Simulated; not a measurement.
Eu VI, configuration [Xe] 4f3 5d1 (not the ground configuration). Method: scalar-relativistic Kohn-Sham, PBE, spin-polarised, spherical densities, finite nucleus; open shells are filled with parallel spins first (spin-orbit coupling, left out, can overturn this in heavy ions); Fermi nuclear charge, rms radius 5.1115 fm; computed with a radial shooting solver on a logarithmic mesh with Libxc functionals.

Normalised radial functions P(r) = r R(r), r in bohr:

```
   r/bohr * 4d down, o 4f up, + 4f down (the largest magnitude, 1.37, reaches the edge; | marks zero, & curves that meet)
 0.001395                             &
 0.002131                             &
 0.003256                             &
 0.004976                             &
 0.007604                             &
  0.01162                             &
  0.01775                             &
  0.02691                             &*
  0.04113                             &  *
  0.06284                             &      *
  0.09603                             |&          *
   0.1467                             |   &           *
   0.2242                             |       * &
   0.3426                 *           |                 &
   0.5194  *                          |                      &
   0.7936        *                    |                   &
    1.213                      *      |          o+
    1.853                            *|   &
    2.832                             *&
    4.327                             &
```

4d down: eigenvalue -218.59 eV, 1 radial node at r = 0.272 bohr, <r> = 0.638 bohr, 90 % of the charge inside 0.952 bohr. 4f up: eigenvalue -84.795 eV, 0 radial nodes, <r> = 0.749 bohr, 90 % of the charge inside 1.21 bohr. 4f down (empty): eigenvalue -81.762 eV, 0 radial nodes, <r> = 0.754 bohr, 90 % of the charge inside 1.23 bohr.

Time and hardware: the run behind this took 0.37 s on one thread (processor not recorded).
